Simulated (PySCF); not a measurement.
PySCF was given this input:
```python
from pyscf import gto, scf, dft, tdscf

mol = gto.M(
    atom='''
Si    0.153545   -0.236696    0.476307
O    -0.818316   -1.515991    0.384265
O    -0.623876    0.909879    1.322555
Cl    0.594312    0.502025   -1.357202
H     1.347537   -0.738391    1.116573
H    -1.760624   -1.438360    0.252561
H    -0.302314    1.804976    1.380445
''',
    basis='6-31g',
    charge=0,
    spin=0,
    verbose=4,
)

mf = dft.RKS(mol)
mf.xc = 'lc_wpbe'
mf.kernel()
td = mf.TDDFT()
td.nstates = 5
td.kernel()
td.analyze()
```

Task: What HOMO-LUMO gap does PySCF with LC-WPBE/6-31G, TDDFT give?

Result: 15.17 eV

Task: Estimate the number of basis functions that LC-WPBE/6-31G, TDDFT returns for this input.

Result: 50

Task: Roughly what does it cost on one core?

Result: around 40 core-seconds (rough).
